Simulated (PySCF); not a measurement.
# Structure elucidation problem

Molecular formula: CH12OSi4. Simulated spectra:

1H NMR (400 MHz, computed): δ 5.21 (s, 2H), 4.14 (s, 9H), 0.79 (br s, 1H).

13C{1H} NMR (computed): δ -20.9 (C).

All values are calculated (PySCF 2.14): PBE0/pcSseg-1 with gauge-including orbitals, GFN2-xTB geometry. Equivalent nuclei averaged, in vacuum, relativity neglected, single conformer.

Chemical shifts δ = σref − σ; TMS for 1H, 13C, all at this level.

Which of these isomers gave the spectra?
A. O[SiH2]C([SiH3])([SiH3])[SiH3]
B. [SiH3]O[C@@H]([SiH3])[SiH2][SiH3]
C. CO[SiH2][SiH]([SiH3])[SiH3]
D. C[Si@H](O)[SiH]([SiH3])[SiH3]
E. [SiH3]O[SiH2]C([SiH3])[SiH3]

Results:

A. 

Rings plus π bonds: 0. Carbon types of the structure: 1 × C, leaving 12 H on heteroatoms. δC -20.9: fully substituted sp3 carbon bonded to 4 Si; an electropositive neighbour leaves it electron-rich and shielded. δH 5.21: hydrogen on a silicon bonded to C, O. δH 4.14: hydrogen on a silicon bonded to C. δH 0.79: hydrogen on an oxygen bonded to Si; labile proton, position sensitive to the medium.

The others: [SiH3]O[C@@H]([SiH3])[SiH2][SiH3] would give 6 signals for carbon-bound and other non-exchanging H, not 2; CO[SiH2][SiH]([SiH3])[SiH3] would give 4 signals for carbon-bound and other non-exchanging H, not 2; [SiH3]O[SiH2]C([SiH3])[SiH3] would give 4 signals for carbon-bound and other non-exchanging H, not 2; C[Si@H](O)[SiH]([SiH3])[SiH3] would give 5 signals for carbon-bound and other non-exchanging H, not 2.

OH and NH positions are those of a molecule without intermolecular hydrogen bonds; in solution they move with solvent, concentration and temperature, and exchange usually removes their couplings. Shifts are as computed. Against solution values, carbons near 30 ppm lie about +3 ppm off and those near 130 ppm about +5 ppm. Of 1309 compounds with measured shifts, 239 miss one by over three times the rms of a fit or turn the order of signals round; such compounds aren't used in these exercises. Multiplicities follow the n + 1 count of equivalent neighbours, as no J values were calculated; m marks all less simple cases, F and P coupling included.

Timing: 5 timed runs behind this (PBE0/pcSseg-1 NMR shielding; inputs of 18 atoms) needed 28 s to 1.9 min of wall time each (median 43 s), on one thread of various Arm Neoverse and Intel Xeon processors. The hosts were shared with other jobs, which can slow a run.
